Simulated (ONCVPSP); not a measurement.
**Cutoff test, Th (Z = 90), ONCV**

```json
{
  "Element": "thorium",
  "Generator": "ONCVPSP 4.0.1",
  "Type": "optimised norm-conserving Vanderbilt (ONCV)",
  "Functional": "PBE",
  "Relativity": "scalar-relativistic",
  "Frozen core": "[Xe] 4f14 5d10",
  "Valence charge": "12",
  "Reference configuration": "6s2 6p6 6d2 7s2",
  "Partial waves": "6s+7s: rc 2.55 bohr, ncon 4, nbas 8, qcut 3.8 1/bohr, 2 projectors; 6p: rc 2.35 bohr, ncon 4, nbas 8, qcut 4.8 1/bohr, 2 projectors, debl 2.2 Ha; 6d: rc 4.00 bohr, ncon 3, nbas 8, qcut 3.4 1/bohr, 2 projectors, debl 3.9 Ha; f scattering state at 0.29 Ha: rc 3.50 bohr, ncon 4, nbas 8, qcut 3.1 1/bohr, 1 projector",
  "Local potential": "polynomial inside 2.05 bohr (lpopt 5, dvloc0 6.5 Ha)",
  "Core correction": "Teter function fitted to the true core (icmod 2), fcfact 0.5"
}
```

In the f channel the program set the typed energies aside and used -0.140 Ha.

Q: For each optimised wave give the share of its norm inside rc, the residual kinetic energy above qcut (Ha) and the cutoffs (Ha) for errors of 10, 1, 0.1 and 0.01 mHa per electron.

A:

```json
{"wave": "6s", "norm inside rc": "0.968", "residual KE": "1.7e-04", "10 mHa": "2.6", "1 mHa": "5.8", "0.1 mHa": "10.6", "0.01 mHa": "26.8"}
{"wave": "7s", "norm inside rc": "0.103", "residual KE": "2.9e-04", "10 mHa": "2.1", "1 mHa": "6.1", "0.1 mHa": "11.4", "0.01 mHa": "32.3"}
{"wave": "6p", "norm inside rc": "0.798", "residual KE": "7.1e-05", "10 mHa": "5.6", "1 mHa": "9.0", "0.1 mHa": "11.6", "0.01 mHa": "33.4"}
{"wave": "p projector 2", "norm inside rc": "0.125", "residual KE": "4.1e-04", "10 mHa": "6.8", "1 mHa": "10.5", "0.1 mHa": "19.2", "0.01 mHa": "44.9"}
{"wave": "6d", "norm inside rc": "0.785", "residual KE": "1.2e-06", "10 mHa": "2.9", "1 mHa": "3.8", "0.1 mHa": "4.7", "0.01 mHa": "5.3"}
{"wave": "d projector 2", "norm inside rc": "0.203", "residual KE": "3.9e-03", "10 mHa": "5.6", "1 mHa": "11.1", "0.1 mHa": "26.2", "0.01 mHa": "57.5"}
{"wave": "f projector 1", "norm inside rc": "0.970", "residual KE": "7.5e-02", "10 mHa": "16.7", "1 mHa": "22.3", "0.1 mHa": "29.4", "0.01 mHa": "44.2"}
```

The occupied waves need 9.0 Ha and 12 Ha for 1 and 0.1 mHa. Note: no bound ghost flagged; GHOST(+) flagged for d at 87.1 eV.

The ONCVPSP run behind this took 5.3 s of wall time on one thread (processor not recorded).
